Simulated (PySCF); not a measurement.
# A survey of ³¹P NMR shifts

Computed data (PySCF 2.14): shieldings: GIAO PBE0/pcSseg-1, geometry: GFN2-xTB. Non-relativistic Hamiltonian, in vacuum, one conformer, fast rotation and ring inversion assumed for equivalent nuclei.

Shieldings were converted by a linear fit to measured shifts: ³¹P (scatter 18.1 ppm rms vs H3PO4, solution or neat liquid). A few per cent of atoms miss by over 2 rms, more outside the fitted compound classes.

Task: Give the ³¹P shifts of `c1ccp(C2CC2)c1`, `F/C(=C/[SiH3])[SiH2]P`, `Cc1ccpcc1C`.

Result: 
```
             compound                                     environment  δ (ppm)
       c1ccp(C2CC2)c1                                 ring phosphorus     10.5
F/C(=C/[SiH3])[SiH2]P                    phosphorus bonded to Si, 2 H   -248.0
           Cc1ccpcc1C  phosphorus bonded to 2 C, in a 6-membered ring    187.7
```

Task: Order these by ³¹P shift, lowest first.
A. C[Si](C)(C)/C=P\C(F)(F)F
B. C/C=C\P
C. Cc1ccpc(C)c1
D. C=Cc1[pH]ccc1C
E. F[Si@H](P)/C=C\[SiH3]
F. N#CCC[P@@H](=S)c1ccsc1

Result: E (-235.4 ppm, phosphorus bonded to Si, 2 H), B (-173.3 ppm, phosphorus bonded to C, 2 H), D (-53.4 ppm, ring phosphorus), F (-5.1 ppm, phosphorus bonded to 2 C, S, H), C (178.4 ppm, phosphorus bonded to 2 C, in a 6-membered ring), A (293.9 ppm, phosphorus bonded to 2 C).

Timing: 9 timed runs behind this (PBE0/pcSseg-1 NMR shielding; inputs of 11 to 20 atoms) took 6.8 s to 1.7 min of wall time each (median 51 s), on one thread of various Arm Neoverse and Intel Xeon processors (where recorded). Some hosts were shared, so the times are rough.
